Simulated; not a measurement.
Harmonic frequencies (cm⁻¹) at PBE0-D4/def2-TZVP from the program: 48, 91, 234, 310, 423, 458, 516, 532, 626, 707, 862, 890, 932, 948, 1147, 1967, 2218, 2232, 2237, 2592, 2698.

Task: Which molecule is it?
A. `[BH2][SbH][SiH3]`
B. `C=C=C(C)Cl`
C. `ClC1O[SiH2]O1`
D. `C[N]1[AlH][SiH2]1`

Result: A.

Wall-clock times of runs on species here: PBE0-D4/def2-TZVP vibrational analysis (4 runs), 2 to 3.1 min each. They ran on 2 to 4 threads of Arm Neoverse N1 or Arm Neoverse V1. Shared hosts; development build.
